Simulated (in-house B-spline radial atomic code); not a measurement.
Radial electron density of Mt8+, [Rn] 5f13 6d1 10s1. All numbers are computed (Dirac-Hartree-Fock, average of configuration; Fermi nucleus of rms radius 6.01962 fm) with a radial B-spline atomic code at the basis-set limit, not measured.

Columns: r (bohr), 4πr²n(r) (electrons per bohr), bar.

```
0.000183    7.597 ##
0.000236     10.9 ##
0.000303    15.24 ###
 0.00039    21.04 ####
0.000501    28.56 ######
0.000644    38.28 ########
0.000828    50.63 ##########
 0.00106    65.65 #############
 0.00137    84.47 #################
 0.00176    105.8 #####################
 0.00226      129 ##########################
  0.0029    152.5 ##############################
 0.00373    173.4 ###################################
  0.0048    187.9 #####################################
 0.00617    192.5 ######################################
 0.00793    186.1 #####################################
  0.0102    172.8 ##################################
  0.0131    162.5 ################################
  0.0168    166.9 #################################
  0.0216    189.1 ######################################
  0.0278    214.4 ###########################################
  0.0357      217 ###########################################
  0.0459    193.9 #######################################
  0.0591    181.5 ####################################
  0.0759      206 #########################################
  0.0976      221 ############################################
   0.125    182.3 ####################################
   0.161    151.2 ##############################
   0.207    170.1 ##################################
   0.266    151.1 ##############################
   0.342    88.75 ##################
    0.44    67.37 #############
   0.566    66.47 #############
   0.727    48.33 ##########
   0.935     28.8 ######
     1.2    15.11 ###
    1.54    5.676 #
    1.98    1.216 
    2.55   0.2137 
    3.28  0.01768 
    4.22   0.1152 
    5.42  0.01151 
    6.96   0.2136 
    8.95   0.1606 
    11.5  0.01009 
    14.8 5.464e-05 
      19 1.723e-08 
    24.4 5.216e-12
```

On this grid the curve has 6 maxima, near 0.00617, 0.0357, 0.0976, 0.207, 4.22, 6.96 bohr.

The 6d5/2 radial function P(r) = rR(r), positive near the nucleus, with its small component Q(r) (sign convention: Q ≈ (P' + κP/r)/2c):

```json
{"r (bohr)": "0.0048", "P": "0.001261", "Q": "-0.0001684"}
{"r (bohr)": "0.00793", "P": "0.00482", "Q": "-0.0006414"}
{"r (bohr)": "0.0131", "P": "0.01714", "Q": "-0.002274"}
{"r (bohr)": "0.0216", "P": "0.05383", "Q": "-0.007155"}
{"r (bohr)": "0.0357", "P": "0.1386", "Q": "-0.01874"}
{"r (bohr)": "0.0591", "P": "0.2468", "Q": "-0.03585"}
{"r (bohr)": "0.0976", "P": "0.1777", "Q": "-0.0383"}
{"r (bohr)": "0.161", "P": "-0.22", "Q": "-0.003511"}
{"r (bohr)": "0.266", "P": "-0.241", "Q": "0.02341"}
{"r (bohr)": "0.44", "P": "0.4574", "Q": "-0.003683"}
{"r (bohr)": "0.727", "P": "0.08541", "Q": "-0.01235"}
{"r (bohr)": "1.2", "P": "-0.9178", "Q": "0.005525"}
{"r (bohr)": "1.98", "P": "-0.6489", "Q": "0.006341"}
{"r (bohr)": "3.28", "P": "-0.07769", "Q": "0.0008118"}
```

Time and hardware: the calculation behind this took 2 s on one thread (processor not recorded).
